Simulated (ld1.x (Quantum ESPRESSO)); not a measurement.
## LDA (PZ) PAW dataset for C (Z = 6), scalar-relativistic all-electron reference.

C, PAW, made with ld1.x (Quantum ESPRESSO) 7.5 (LDA (PZ), scalar-relativistic). Core [He], reference 2s1 2p0 (charge +3). Waves: 2s (bound): rcut 0.70, rcutus 0.85 bohr; 2s channel at -1.65 Ry: rcut 0.70, rcutus 0.85 bohr; 2p (bound, empty): rcut 1.30, rcutus 1.65 bohr; 2p channel at -0.3 Ry: rcut 1.30, rcutus 1.65 bohr. Local part: all-electron potential smoothed inside 1.55 bohr (lloc = -1). Core correction: a·sin(br)/r model core inside 0.45 bohr. Augmentation charge: PSQ, inside the norm-conserving radii.

All-electron outer shells of the reference configuration (LDA (PZ), scalar-relativistic, ld1.x):

```
shell  level (eV)  outermost node (bohr)  outermost maximum (bohr)
   2s      -55.87                   0.37                      1.09
   2p      -48.08                      –                      0.95
```

Q: Estimate the cutoffs (Ry, on a coarse ladder) from which the occupation-weighted sum of valence levels, in a spherical-Bessel basis at the reference potential, stays within 10 and 1 mRy of its value at 400 Ry.

A: 45 Ry and 60 Ry.

Q: Does the potential have ghost states?

A: No extra level below or beside the all-electron valence levels (s, p, d, f tested).

Q: Is the overlap operator S = 1 + Σ q|β⟩⟨β| positive definite (Bessel basis up to 400 Ry)?

A: Yes: its lowest eigenvalue is 0.33 (p channel).

Its largest configuration-test error is -8.2 meV (2s2 2p1). Test run stopped at test 4 of 9 (negative rho).

Timing: the calculation behind this took 0.98 s (wall time) on one thread (processor not recorded).
